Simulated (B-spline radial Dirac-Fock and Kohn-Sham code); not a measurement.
# X-ray form factors of astatine in several charge states

Model: Dirac-Fock densities. Program: a radial B-spline solver.

Configurations: At⁸⁰⁺ [He] 2s2 2p1; At⁸¹⁺ [He] 2s2; At⁸³⁺ 1s2. The first column is f₀ of At⁸⁰⁺, the others are differences from it.

```
s (Å⁻¹)  At⁸⁰⁺  Δ At⁸¹⁺  Δ At⁸³⁺
      0  5.000   -1.000   -3.000
   0.05  5.000   -1.000   -3.000
    0.1  4.999   -1.000   -2.999
   0.15  4.998   -0.999   -2.998
    0.2  4.996   -0.999   -2.996
   0.25  4.994   -0.998   -2.994
    0.3  4.991   -0.997   -2.992
   0.35  4.988   -0.997   -2.988
    0.4  4.984   -0.995   -2.985
   0.45  4.980   -0.994   -2.981
    0.5  4.975   -0.993   -2.977
    0.6  4.965   -0.990   -2.966
    0.7  4.952   -0.986   -2.954
    0.8  4.937   -0.982   -2.940
    0.9  4.921   -0.977   -2.925
      1  4.902   -0.972   -2.907
    1.1  4.882   -0.966   -2.888
    1.2  4.861   -0.960   -2.867
    1.4  4.812   -0.946   -2.821
    1.6  4.757   -0.930   -2.769
```

Values without a named source are computed, but for edge energies of neutral atoms, which are taken from tables.
